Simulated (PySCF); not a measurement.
Compound: C₇H₉FO₄.
SMILES with atom numbers: `[O:1]=[CH:2][O:3][CH2:4][C@@H:5]1[O:6][CH2:7][C@@:8]12[CH2:9][O:10][C@@H:11]2[F:12]` (hydrogens: H13 on C2; H14, H15 on C4; H16 on C5; H17, H18 on C7; H19, H20 on C9; H21 on C11)

A GFN2-xTB structure was refined with PBE0-D3(BJ)/def2-SVP geometry optimisation, gas phase in PySCF. Its GFN2-xTB values:

| coordinate | GFN2-xTB |
| --- | --- |
| C2–O3 | 1.325 Å |
| C2–H13 | 1.102 Å |
| O3–C4 | 1.428 Å |
| C4–C5 | 1.530 Å |
| C4–H14 | 1.091 Å |
| C4–H15 | 1.095 Å |
| C5–O6 | 1.427 Å |
| C5–H16 | 1.096 Å |
| C7–H17 | 1.093 Å |
| C7–H18 | 1.093 Å |
| C8–C9 | 1.531 Å |
| C9–O10 | 1.435 Å |
| C9–H19 | 1.093 Å |
| C9–H20 | 1.093 Å |
| C11–F12 | 1.370 Å |
| C11–H21 | 1.096 Å |
| O1–C2–O3 | 126.8° |
| O3–C4–C5 | 112.5° |
| C4–C5–O6 | 111.8° |
| C5–O6–C7 | 92.6° |
| C5–C8–C9 | 122.8° |
| O6–C5–C8 | 91.2° |
| C7–C8–C9 | 123.5° |
| C7–C8–C11 | 122.0° |
| C2–O3–C4–C5 | 71° |
| O3–C4–C5–O6 | 167° |
| C4–C5–O6–C7 | -120° |
| O6–C7–C8–C9 | -126° |

Q: How do these coordinates change at the PBE0-D3(BJ)/def2-SVP level?

A: 
```tsv
coordinate	PBE0-D3(BJ)/def2-SVP (Å or °)	change
C4–C5	1.515	-0.015
C7–H17	1.104	+0.011
C9–H19	1.103	+0.010
C9–H20	1.103	+0.010
C2–O3	1.335	+0.010
C7–H18	1.102	+0.009
C5–H16	1.105	+0.009
C11–F12	1.363	-0.007
C4–H14	1.098	+0.007
C2–H13	1.109	+0.007
C11–H21	1.103	+0.007
C4–H15	1.100	+0.005
C8–C9	1.526	-0.005
C5–O6	1.424	-0.003
C9–O10	1.432	-0.003
O3–C4	1.425	-0.003
C5–C8–C9	124.2	+1.4
O1–C2–O3	125.6	-1.2
O3–C4–C5	111.4	-1.1
C4–C5–O6	110.8	-1.0
C7–C8–C9	124.4	+0.9
C7–C8–C11	121.2	-0.8
C5–O6–C7	91.8	-0.8
O6–C5–C8	92.0	+0.8
C2–O3–C4–C5	80	+9
O6–C7–C8–C9	-130	-4
O3–C4–C5–O6	170	+3
C4–C5–O6–C7	-123	-3
```

The energy falls by 4.1 kJ/mol over 12 energy and gradient evaluations, the largest force component goes from 0.0127 to 1.3e-04 Eh/bohr, and the atoms move by 0.119 Å rms after alignment. The bond that changes most is C4–C5 (both ends sp3 carbon bound to oxygen), which shortens by 0.015 Å. Bonds longer at the end by more than 0.005 Å: 10 of 22; shorter: 3. Rotational constants go from 1375, 727.7, 618.2 to 1439, 686.9, 588.5 MHz.

The run used 213 basis functions and 82 SCF cycles in all.

Not checked by PBE0-D3(BJ)/def2-SVP frequencies. One conformer, not necessarily the lowest.

The values belong to the conformer `[O:1]=[CH:2][O:3][CH2:4][C@@H:5]1[O:6][CH2:7][C@@:8]12[CH2:9][O:10][C@@H:11]2[F:12]`: O1–C2–O3–C4 -1°, C2–O3–C4–C5 80°, O3–C4–C5–O6 170°.

The PBE0-D3(BJ)/def2-SVP geometry optimisation behind this (21 atoms in its input) needed 8.4 min on one thread (processor not recorded).
